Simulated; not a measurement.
C$_{5}$H$_{5}$F$_{3}$ (`FC1=CCCC1(F)F`), relaxed with RKS PBE0-D4/def2-TZVP in the Gaussian-basis code of the program from a PBE-D4/def2-SVP geometry. The force threshold is 0.005 eV/Å; the program also tests the step.

The species carries charge 0 and has multiplicity 1.

Start:

```xyz
13

F     0.240    1.756   -1.968
C     0.223    0.820   -1.019
C     1.099   -0.183   -0.836
C     0.674   -1.053    0.321
C    -0.452   -0.241    1.008
C    -0.930    0.765   -0.043
F    -2.076    0.338   -0.683
F    -1.228    1.992    0.488
H     1.980   -0.370   -1.467
H     0.300   -2.033   -0.050
H     1.510   -1.282    1.014
H    -1.296   -0.852    1.379
H    -0.043    0.343    1.855
```

```
        step  energy (eV)  largest force (eV/Å)  largest move (Å)
           1  -13408.3595                 0.618             0.000
           2  -13408.4175                 0.180             0.029
           3  -13408.4241                 0.032             0.019
           4  -13408.4248                 0.027             0.011
           5  -13408.4269                 0.043             0.047
6 (rejected)  -13408.3605                 0.727             0.072
           7  -13408.4278                 0.019             0.036
           8  -13408.4283                 0.022             0.036
9 (rejected)  -13408.4282                 0.029             0.019
          10  -13408.4284                 0.009             0.009
          11  -13408.4284                 0.007             0.007
          12  -13408.4284                 0.003             0.003
```

End:

```xyz
13

F     0.194    1.680   -2.007
C     0.200    0.778   -1.039
C     1.072   -0.198   -0.852
C     0.703   -1.023    0.341
C    -0.482   -0.274    0.978
C    -0.904    0.783   -0.030
F    -2.099    0.489   -0.621
F    -1.073    2.008    0.534
H     1.926   -0.395   -1.487
H     0.423   -2.037    0.036
H     1.538   -1.127    1.037
H    -1.324   -0.922    1.218
H    -0.173    0.236    1.891
```

Hardware: 4 threads of an Arm Neoverse V2 on a shared host. Wall time 76 s, peak host memory 0.95 GiB.
